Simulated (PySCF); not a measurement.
A calculated (PBE0, PySCF 2.14, cc-pVDZ-X2C, scalar relativity by spin-free X2C-1e) atom or ion has these occupied shells.

```tsv
shell	electrons	orbital energy (eV)	rms radius, mean of both spins (bohr)
1s β	1	-106721.5	0.0161
1s α	1	-106721.5	0.0161
2s β	1	-19742.4	0.0650
2s α	1	-19742.3	0.0650
2p β	3	-16708.4	0.0608
2p α	3	-16708.4	0.0608
3s α	1	-4946.2	0.166
3s β	1	-4946.2	0.166
3p α	3	-4088.6	0.170
3p β	3	-4088.6	0.170
3d α	5	-3250.7	0.156
3d β	5	-3250.7	0.156
4s α	1	-1241.6	0.359
4s β	1	-1241.5	0.359
4p α	3	-957.91	0.385
4p β	3	-957.89	0.385
4d α	5	-642.82	0.405
4d β	5	-642.79	0.405
4f α	7	-310.40	0.410
4f β	7	-310.33	0.410
5s α	1	-271.34	0.758
5s β	1	-271.17	0.758
5p α	3	-184.61	0.852
5p β	3	-184.35	0.852
5d α	5	-85.603	1.03
5d β	5	-85.186	1.03
6s α	1	-46.237	1.72
6s β	1	-45.852	1.72
6p α	3	-25.598	2.12
6p β	3	-25.297	2.12
7s β	1	-8.731	4.41
5f α	1	-4.489	2.21
```

Q: Name the element and its charge.

A: Ac⁺ (actinium, charge +1), in [Rn] 5f1 7s1, 7s spin antiparallel (an excited configuration).
